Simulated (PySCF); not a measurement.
Geometries of 3 isomers of C7H5 (doublet state), from PBE0-D3(BJ)/def2-SVP geometry optimisation, gas phase in PySCF. One conformer each, no zero-point energy, no frequencies.

Problem. Which is lowest in electronic energy at this level?
A.
```xyz
12
angstrom
C      1.408    1.175   -0.038
C      1.821   -0.135   -0.194
C      0.851   -1.169   -0.191
C     -0.439   -0.706   -0.023
C     -0.779    0.593    0.125
C      0.112    1.655    0.131
C     -1.893   -0.407    0.145
H      2.880   -0.376   -0.319
H      1.138   -2.217   -0.312
H     -0.139    2.712    0.249
H     -2.390   -0.644    1.097
H     -2.567   -0.482   -0.722
```
B.
```xyz
12
angstrom
C     -0.343   -1.602    0.186
C     -1.555   -0.915    0.105
C     -1.551    0.480   -0.058
C     -0.351    1.217   -0.146
C      0.791    0.455   -0.057
C      0.813   -0.906    0.103
C      2.122   -0.200    0.015
H     -2.510   -1.445    0.168
H     -2.508    1.006   -0.119
H     -0.362    2.302   -0.274
H      2.724   -0.304   -0.900
H      2.731   -0.089    0.925
```
C.
```xyz
12
angstrom
C      1.106    0.026   -1.951
C      0.529    0.714   -0.883
C     -0.015    1.468    0.134
C     -0.626    0.682    1.152
C     -0.662   -0.712    1.111
C     -0.094   -1.472    0.050
C      0.492   -0.690   -0.923
H      1.637    0.039   -2.899
H      0.005    2.558    0.182
H     -1.086    1.189    2.004
H     -1.151   -1.241    1.933
H     -0.132   -2.562    0.036
```

Solution. C. That is `[CH]1C2=CC=CC=C12` [radical], 21.4 kcal/mol below the next.

```json
{"SMILES": "[CH]1c2ccccc21", "atoms numbered as above": "[CH:1]1[c:2]2[cH:3][cH:4][cH:5][cH:6][c:7]21", "E (Eh)": "-269.10583", "relative (kcal/mol)": "0.0", "relative (kJ/mol)": "0.0", "dipole (D)": "0.13", "⟨S²⟩": "0.762"}
{"SMILES": "[c]1cccc2c1C2", "atoms numbered as above": "[c:1]1[cH:2][cH:3][cH:4][c:5]2[c:6]1[CH2:7]2", "E (Eh)": "-269.07179", "relative (kcal/mol)": "21.4", "relative (kJ/mol)": "89.4", "dipole (D)": "1.21", "⟨S²⟩": "0.761"}
{"SMILES": "[c]1ccc2c(c1)C2", "atoms numbered as above": "[c:1]1[cH:2][cH:3][c:4]2[c:5]([cH:6]1)[CH2:7]2", "E (Eh)": "-269.06935", "relative (kcal/mol)": "22.9", "relative (kJ/mol)": "95.8", "dipole (D)": "0.73", "⟨S²⟩": "0.762"}
```

Timing: 3 timed runs behind this (PBE0-D3(BJ)/def2-SVP geometry optimisation; inputs of 12 atoms) took 45 to 52 s of wall time each, on one thread (processor not recorded).
